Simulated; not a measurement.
Computed with an electronic-structure code on PBE0-D4/def2-TZVP structures; ΔE is electronic, products minus reactants. CBS: MP2 limit from def2 TZ/QZ plus the TZ coupled-cluster correction, frozen cores. Functionals use def2-TZVPP. B3LYP here is the variant with VWN-RPA as its local correlation; programs differ in this. One conformer a species, not always the lowest.

Consider the isomerisation: `N=C=C[SiH2][SiH3]` → `C1=N[SiH2]C[SiH2]1`.

| level | ΔE (kJ/mol) | difference from CCSD(T)/CBS |
| --- | --- | --- |
| PBE-D4 | -128.3 | 32.0 |
| r2SCAN-D4 | -136.8 | 23.5 |
| B3LYP-D4 | -135.3 | 25.0 |
| ωB97X-V | -155.6 | 4.7 |
| ωB97M-V | -159.1 | 1.2 |
| PBE | -122.9 | 37.4 |
| r2SCAN | -135.9 | 24.4 |
| PBE0 | -140.6 | 19.7 |
| B3LYP | -126.1 | 34.2 |
| HF/def2-TZVPP | -143.9 | 16.4 |
| MP2/def2-TZVPP | -163.8 | -3.5 |
| SCS-MP2/def2-TZVPP | -158.7 | 1.6 |
| CCSD/def2-TZVPP | -156.0 | 4.3 |
| HF/def2-QZVPP | -145.5 | 14.8 |
| MP2/def2-QZVPP | -167.5 | -7.2 |
| CCSD/CBS(def2) | -161.4 | -1.1 |
| CCSD(T)/CBS | -160.3 | 0 |

Largest T1 diagnostic among the species: 0.015.

In def2-TZVPP, CCSD(T) changes the Hartree–Fock value by −10.9 kJ/mol (the triples alone add +1.2 kJ/mol) and MP2 changes it by −19.8 kJ/mol. The D4 term adds −9.1 kJ/mol with B3LYP and −4.3 kJ/mol with PBE0; it sums over pairs of atoms, weighted by their polarisabilities, and B3LYP, whose exchange is more repulsive, gets the larger term.

CCSD(T)/CBS has its own doubt, a few kJ/mol and more with outer-core shells, so smaller differences from it don't rank the levels.

Wall times of runs on species here (12 atoms): PBE-D4/def2-TZVPP single point (2 runs), 1.6 to 2.9 s each; B97M-V/def2-TZVPP single point, 4.3 s; MP2/def2-QZVPP single point (2 runs), 15 to 27 s each; CCSD(T)/def2-TZVPP single point (2 runs), 46 s to 2.7 min each. They ran on 4 threads of Arm Neoverse V2 or Intel Xeon 6975P-C. The hosts were shared, and the program was a development build.
